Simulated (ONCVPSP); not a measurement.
**Scattering properties, ONCV potential for copper**

copper (Cu), optimised norm-conserving Vanderbilt (ONCV), made with ONCVPSP 4.0.1 (PBEsol, fully relativistic). Core [Ne], reference 3s2 3p6 3d10 4s1. Waves: 3s+4s: rc 1.25 bohr, ncon 5, nbas 8, qcut 12.5 1/bohr, 2 projectors; 3p: rc 1.05 bohr, ncon 3, nbas 8, qcut 13.1 1/bohr, 1 projector; 3d: rc 1.35 bohr, ncon 4, nbas 8, qcut 14.2 1/bohr, 2 projectors, debl 3.3 Ha; f scattering state at 0.05 Ha: rc 1.30 bohr, ncon 4, nbas 8, qcut 9.6 1/bohr, 2 projectors, debl 2 Ha. Local part: polynomial inside 0.85 bohr (lpopt 3, dvloc0 4 Ha). Core correction: Teter function, fcfact 3, rcfact 1.2.

Open shells are filled in proportion to 2j + 1.

The phase is arctan(r·R′/R) of the radial function R(r), unwrapped; energies in Ha, scanned from -6 to 5 Ha. A pole is an energy at which the radial function vanishes at the test radius. The pseudo phase is shifted by a multiple of π to meet the all-electron one at the reference energy, and phase errors are pseudo minus all-electron; the curves can meet again beyond the range given. Levels narrower than the energy grid can be missing from the lists of poles.

Problem. For each channel, where are the poles, and over which energies does the pseudopotential scatter like the atom?

Solution.

| channel | radius (bohr) | reference energy (Ha) | poles, all-electron | poles, pseudo | unbroken range about the reference energy with phases within 0.05 rad | phase error 1 Ha above the reference energy (rad) |
| --- | --- | --- | --- | --- | --- | --- |
| s | 1.27 | -0.17 | -3.67 | -3.67 | the whole range | -0.000 |
| p3/2 | 1.06 | -2.61 | -0.88 | -0.89 | below 5.0 | -0.000 |
| p1/2 | 1.06 | -2.71 | -1.05 | -1.05 | the whole range | -0.000 |
| d5/2 | 1.37 | -0.18 | 0.52 | 0.52 | the whole range | +0.000 |
| d3/2 | 1.37 | -0.19 | 0.50 | 0.50 | the whole range | +0.000 |
| f7/2 | 1.32 | 0.05 | none | none | the whole range | +0.000 |
| f5/2 | 1.32 | 0.05 | none | none | the whole range | +0.000 |

Phases in the p3/2 channel:

```tsv
E (Ha)	all-electron	pseudo
-5.96	0.932	0.930
-5.40	0.784	0.782
-4.84	0.530	0.528
-4.28	0.082	0.079
-3.72	-0.517	-0.519
-3.16	-0.974	-0.975
-2.60	-1.236	-1.236
-2.04	-1.390	-1.390
-1.48	-1.492	-1.492
-0.92	-1.567	-1.567
-0.36	-1.626	-1.627
0.20	-1.677	-1.679
0.76	-1.725	-1.727
1.32	-1.773	-1.776
1.88	-1.823	-1.827
2.44	-1.878	-1.885
3.00	-1.944	-1.954
3.56	-2.027	-2.042
4.12	-2.136	-2.160
4.68	-2.288	-2.327
```

Timing: the ONCVPSP run behind this took 7 s (wall time) on one thread (processor not recorded).
